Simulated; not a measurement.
Consider the ligand exchange at the Si–C bond: `C=CC[SiH2]Cl` + `CC[NH][GeH3]` → `CC[N]([GeH3])[SiH2]Cl` + `C=CC`.

Program: an electronic-structure code. Geometries: PBE0-D4/def2-TZVP. ΔE: electronic, gas phase. CCSD(T)/CBS is the MP2 limit (def2-TZVPP, def2-QZVPP) plus CCSD(T) − MP2 in def2-TZVPP, frozen cores. DFT in def2-TZVPP. For Ge outer-core shells are correlated without core-valence functions, which leaves a few kJ/mol of doubt a bond. Scalar relativity is left out up to krypton. One conformer a species, not always the lowest.

`C=CC[SiH2]Cl`:

```xyz
12

C     1.588   -1.029    0.741
C     0.632   -0.132    0.949
C     0.131    0.842   -0.063
Si   -1.425    0.145   -0.841
Cl   -2.296    1.548   -2.076
H     1.880   -1.731    1.512
H     2.119   -1.086   -0.205
H     0.128   -0.120    1.913
H    -0.105    1.810    0.388
H     0.864    1.010   -0.857
H    -2.417   -0.214    0.202
H    -1.099   -1.043   -1.663
```

`CC[NH][GeH3]`:

Z-matrix (Å, degrees):
```
C
C 1 1.516
H 1 1.094 2 110.8
H 1 1.093 2 111.0 3 -119.6
H 1 1.092 2 110.5 3 119.6
N 2 1.453 1 111.2 3 -62.0
H 2 1.096 1 109.2 3 179.0
H 2 1.102 1 109.2 3 63.4
Ge 6 1.839 2 118.3 1 -170.1
H 6 1.012 2 111.2 1 56.9
H 9 1.537 6 107.0 2 63.5
H 9 1.549 6 113.3 2 -56.0
H 9 1.536 6 107.2 2 -176.9
```

`CC[N]([GeH3])[SiH2]Cl`:

Z-matrix (Å, degrees):
```
C
C 1 1.519
H 1 1.093 2 111.4
H 1 1.092 2 110.8 3 -120.1
H 1 1.093 2 110.4 3 119.7
N 2 1.464 1 114.1 3 60.9
H 2 1.097 1 109.7 3 -61.7
H 2 1.096 1 109.4 3 -177.5
Si 6 1.700 2 119.5 1 96.1
Ge 6 1.851 2 116.8 1 -74.0
Cl 9 2.075 6 114.1 2 -77.0
H 9 1.479 6 109.1 2 164.7
H 9 1.482 6 109.5 2 40.2
H 10 1.533 6 107.2 2 -168.0
H 10 1.540 6 111.9 2 71.2
H 10 1.539 6 106.4 2 -48.0
```

`C=CC`:

Cartesian coordinates in Å:
```
C 0.437 -0.941 0.918
C -0.155 0.166 0.494
C -0.239 0.603 -0.928
H 0.917 -1.626 0.225
H 0.464 -1.205 1.969
H -0.623 0.822 1.226
H -1.282 0.707 -1.245
H 0.228 1.583 -1.065
H 0.253 -0.108 -1.594
```

Problem. Is it downhill or uphill in electronic energy at CCSD(T)/CBS, and by how much? (Estimate.)

Solution. Computed: Downhill: ΔE = -0.79 eV.

Problem. What do these levels give: PBE-D4, revPBE-D4, HF/def2-SVP, HF/def2-TZVPP, CCSD(T)/def2-TZVPP, HF/def2-QZVPP? (An estimate is asked.)

Solution. The calculation gave: PBE-D4 -0.70, revPBE-D4 -0.72, HF/def2-SVP -0.76, HF/def2-TZVPP -0.75, CCSD(T)/def2-TZVPP -0.80, HF/def2-QZVPP -0.75 eV.

Largest T1 diagnostic among the species: 0.011.

The D4 term adds −0.11 eV with B3LYP and −0.06 eV with PBE0; it sums over pairs of atoms, weighted by their polarisabilities, and B3LYP, whose exchange is more repulsive, gets the larger term. From BLYP to BHLYP (50 % exact exchange), in def2-TZVPP and without D4, ΔE moves by −0.08 eV.

B3LYP here is the variant with VWN-RPA as its local correlation; programs differ in this.

Wall times of runs on species here (9 to 16 atoms): revPBE-D4/def2-TZVPP single point (4 runs), 0.8 to 4.8 s each on 2 to 4 threads, plus one NVIDIA H100 GPU for one of the runs; PBE0-D4/def2-TZVPP single point (4 runs), 1.2 to 4.8 s each on 2 to 4 threads, plus one NVIDIA H100 GPU for one of the runs; CCSD(T)/def2-TZVPP single point (4 runs), 6 to 47 s each on 2 to 4 threads, plus one NVIDIA H100 GPU for 2 of the runs; PBE0-D4/def2-TZVP vibrational analysis (4 runs), 38 s to 1.8 min each on 2 to 4 threads, plus one NVIDIA H100 GPU for 2 of the runs. They ran on AMD EPYC 7R13 or Intel Xeon 6975P-C (where recorded). Some hosts and some GPUs were shared with other jobs. The program was a development build.
